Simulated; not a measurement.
All-electron atom: He+ in 1s0.75 2s0.25 (fractional occupations, a model configuration).

All-electron calculation, scalar-relativistic Kohn-Sham, PBE, spin-polarised, spherical densities, finite nucleus; open shells are filled with parallel spins first; Gaussian nuclear charge, rms radius 1.6755 fm. Program: a radial shooting solver on a logarithmic mesh with Libxc functionals.

Energy parts (eV):
| part | energy |
|---|---|
| total | -45.098 |
| kinetic | 44.989 |
| electron-nucleus | -89.129 |
| Hartree | 11.840 |
| exchange-correlation | -12.798 |

Orbitals (lengths in bohr, moments of r in powers of bohr; r(90%) holds 90 % of the orbital's charge):
orbital  occ.  eigenvalue (eV)   <1/r>  <r^4>  r(90%)
1s up    0.75         -46.2381   2.042  1.392    1.32
2s up    0.25          -8.1999  0.4253  310.3    5.23

The highest occupied level is 2s up at -8.200 eV. Spin moment in Bohr magnetons: 1. The density falls to 0.001 e/bohr^3 at r = 2.59 bohr. Summed over all electrons, <r^2> = 3.955 bohr^2, which gives a Langevin (diamagnetic) susceptibility term of -3.13 x 10^-6 cm^3/mol. The spin density at the nucleus is 2.109 e/bohr^3 (1s 2.052, 2s 0.058).

The run behind this took 0.06 s (wall time) on one thread (processor not recorded).
